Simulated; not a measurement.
C2H7CdNS (`C[N](C)[Cd][SH]`). Total charge 0; spin multiplicity 1. Cd takes the def2 core potential. The structure was optimised at the PBE0-D4/def2-TZVP level. It is one conformer, not always the lowest.

```xyz
12

C     0.390   -1.417   -0.595
N    -0.206   -0.210   -0.087
C    -1.205    0.312   -0.982
Cd    0.810    1.003    1.143
S     1.899    2.353    2.692
H     1.119   -1.828    0.108
H     0.901   -1.283   -1.565
H    -0.380   -2.190   -0.749
H    -2.002   -0.431   -1.143
H    -0.811    0.573   -1.980
H    -1.680    1.207   -0.571
H     1.167    1.910    3.729
```

Problem. What is the dipole moment at PBE/def2-TZVPP? (An estimate is asked.)

Solution. The calculation gave: 1.33 D, with components (-0.81, -0.88, -0.58) D in this frame, pointing from negative to positive charge.

Problem. And with r2SCAN, B3LYP, ωB97M-V? (Estimate.)

Solution. Computed: r2SCAN 1.39 D, B3LYP 1.25 D, ωB97M-V 1.19 D.

Problem. Give the Mulliken charges with PBE, ωB97M-V, r2SCAN in def2-TZVPP. (Estimate.)

Solution. Computed: 
```tsv
atom	PBE	ωB97M-V	r2SCAN
C1	-0.16	-0.21	-0.01
N2	-0.35	-0.46	-0.46
C3	-0.16	-0.21	-0.01
Cd4	0.49	0.61	0.58
S5	-0.38	-0.41	-0.41
H6	0.08	0.09	0.03
H7	0.08	0.10	0.04
H8	0.07	0.10	0.04
H9	0.07	0.10	0.04
H10	0.08	0.10	0.04
H11	0.08	0.09	0.03
H12	0.10	0.11	0.10
```

B3LYP here is the variant with VWN-RPA as its local correlation; programs differ in this.

Wall times of runs on this molecule (12 atoms): PBE0-D4/def2-TZVPP single point, 3.3 s; wB97M-V/def2-TZVPP single point, 9 s; PBE0-D4/def2-TZVP relaxation, 35 s. They ran on one NVIDIA H100 GPU, with 2 threads of AMD EPYC 7R13. The hosts and some GPUs were shared, so the times are rough. The program was a development build.
